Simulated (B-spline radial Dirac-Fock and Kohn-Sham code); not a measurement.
**X-ray scattering factor of Cf²⁸⁺**

System: californium as Cf²⁸⁺ in the configuration [Xe] 4f14 5d2.

Calculated with a radial atomic solver, using Dirac-Fock orbitals of the configuration average with a finite nucleus. f₀ is the Fourier transform of the spherical electron density, S the Waller-Hartree incoherent function, and s = sin θ/λ.

| s (Å⁻¹) | f₀ | S |
| --- | --- | --- |
| 0 | 70.000 | 0.000 |
| 0.05 | 69.849 | 0.128 |
| 0.1 | 69.400 | 0.504 |
| 0.15 | 68.665 | 1.110 |
| 0.2 | 67.661 | 1.918 |
| 0.25 | 66.413 | 2.892 |
| 0.3 | 64.950 | 3.996 |
| 0.35 | 63.304 | 5.192 |
| 0.4 | 61.509 | 6.448 |
| 0.45 | 59.600 | 7.736 |
| 0.5 | 57.612 | 9.037 |
| 0.6 | 53.526 | 11.626 |
| 0.7 | 49.469 | 14.153 |
| 0.8 | 45.602 | 16.597 |
| 0.9 | 42.019 | 18.936 |
| 1 | 38.761 | 21.145 |
| 1.1 | 35.826 | 23.201 |
| 1.2 | 33.190 | 25.097 |
| 1.4 | 28.680 | 28.461 |
| 1.6 | 24.988 | 31.418 |
| 1.8 | 21.962 | 34.127 |
| 2 | 19.520 | 36.662 |
| 2.5 | 15.472 | 42.379 |
| 3 | 13.182 | 47.154 |
| 3.5 | 11.462 | 50.863 |
| 4 | 9.869 | 53.667 |
| 5 | 7.227 | 57.617 |
| 6 | 5.667 | 60.364 |

f₀ starts at the number of electrons, 70, and has fallen to half at s ≈ 1.13 Å⁻¹. The sum of ⟨r²⟩ over the electrons is 8.204 bohr².
